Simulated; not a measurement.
Reaction (cleavage of the Si–Si bond): `O[SiH2]S[SiH2][SiH3]` + `N=C(O)F` → `N=C(F)O[SiH3]` + `O[SiH2]S[SiH3]`

Program: an electronic-structure code. Geometries: PBE0-D4/def2-TZVP. ΔE: electronic, gas phase. CCSD(T)/CBS adds triple-zeta CCSD(T) − MP2 to the extrapolated MP2 energy (def2 sets, frozen cores). Functionals use def2-TZVPP. One conformer a species, not always the lowest.

(1) Is it downhill or uphill in electronic energy at CCSD(T)/CBS, and by how much? (Estimate.)

(2) What do these levels give: PBE0-D4, B2PLYP, PBE, CCSD/def2-TZVPP, HF/def2-QZVPP, SCS-MP2/def2-QZVPP? (Estimate.)

Largest T1 diagnostic among the species: 0.013.

## Answers

(1) The calculation gave: Downhill: ΔE = -15.2 kcal/mol.

(2) The program gave: PBE0-D4 -10.4, B2PLYP -16.5, PBE -9.6, CCSD/def2-TZVPP -16.0, HF/def2-QZVPP -21.3, SCS-MP2/def2-QZVPP -18.1 kcal/mol.

In def2-TZVPP, CCSD(T) changes the Hartree–Fock value by +5.4 kcal/mol (the triples alone add +0.7 kcal/mol) and MP2 changes it by +3.9 kcal/mol. The D4 term adds +0.9 kcal/mol with B3LYP and +0.6 kcal/mol with PBE0; it sums over pairs of atoms, weighted by their polarisabilities, and B3LYP, whose exchange is more repulsive, gets the larger term.

B3LYP here is the variant with VWN-RPA as its local correlation; programs differ in this.

Wall-clock times of runs on species here (6 to 13 atoms): PBE0-D4/def2-TZVPP single point (4 runs), 1.2 to 7.5 s each; CCSD(T)/def2-TZVPP single point (4 runs), 21 s to 16 min each. They ran on 2 to 4 threads of various Arm Neoverse and Intel Xeon processors (where recorded). Some hosts were shared, and the program was a development build.
